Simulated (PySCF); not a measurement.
C₃H₈SSi.
SMILES: `[SiH3]SC1CC1`

Jobs on this species (13 atoms, 56 electrons) with PySCF (density fitting). Hardware of each: one thread of an Arm Neoverse V1, on a shared host. The host was shared with other jobs, so the times are rough. Peak memory is the resident size of the whole Python process, interpreter and libraries included.

```tsv
level and settings	work	basis functions	SCF cycles	wall time	peak memory
delta-SCF UKS SCAN, pcX-1 on the ionised atom, pcseg-1 elsewhere, spin-free X2C	ΔSCF core ionisation, 6 holes	140	?	?	?
delta-SCF UKS PBE, pcX-2 on the ionised atom, pcseg-1 elsewhere, spin-free X2C	ΔSCF core ionisation, 6 holes	160	?	?	?
delta-SCF UKS PBE0, pcX-2 on the ionised atom, pcseg-1 elsewhere, spin-free X2C	ΔSCF core ionisation, 6 holes	160	76	39 s	0.62 GiB
delta-SCF UKS SCAN, pcX-2 on the ionised atom, pcseg-1 elsewhere, spin-free X2C	ΔSCF core ionisation, 6 holes	160	86	33 s	0.50 GiB
delta-SCF UKS HF, pcX-2 on the ionised atom, pcseg-1 elsewhere, spin-free X2C	ΔSCF core ionisation, 6 holes	160	78	24 s	0.56 GiB
PBE0-D3(BJ)/def2-SVP, grid level 1	geometry optimisation from a GFN2-xTB start shaken at random	118	37	29 s	0.51 GiB
delta-SCF UKS SCAN, pcX-2 on the ionised atom, pcseg-1 elsewhere, non-relativistic	ΔSCF core ionisation, 6 holes	160	86	31 s	0.52 GiB
delta-SCF UKS B3LYP, pcX-2 on the ionised atom, pcseg-1 elsewhere, spin-free X2C	ΔSCF core ionisation, 6 holes	160	76	40 s	0.62 GiB
delta-SCF UKS SCAN, def2-TZVP on the ionised atom, pcseg-1 elsewhere, spin-free X2C	ΔSCF core ionisation, 6 holes	137	86	30 s	0.52 GiB
```

Problem. Fill in the missing figures.

Solution. 
- delta-SCF UKS SCAN, pcX-1 on the ionised atom, pcseg-1 elsewhere, spin-free X2C; ΔSCF core ionisation, 6 holes: 27 s, 0.52 GiB, 87 SCF cycles
- delta-SCF UKS PBE, pcX-2 on the ionised atom, pcseg-1 elsewhere, spin-free X2C; ΔSCF core ionisation, 6 holes: 20 s, 0.55 GiB, 84 SCF cycles

Problem. What do all jobs in the table cost together?

Solution. About 4.5 min; the longest takes about 15 % of that, and about 2 times as long as the shortest.
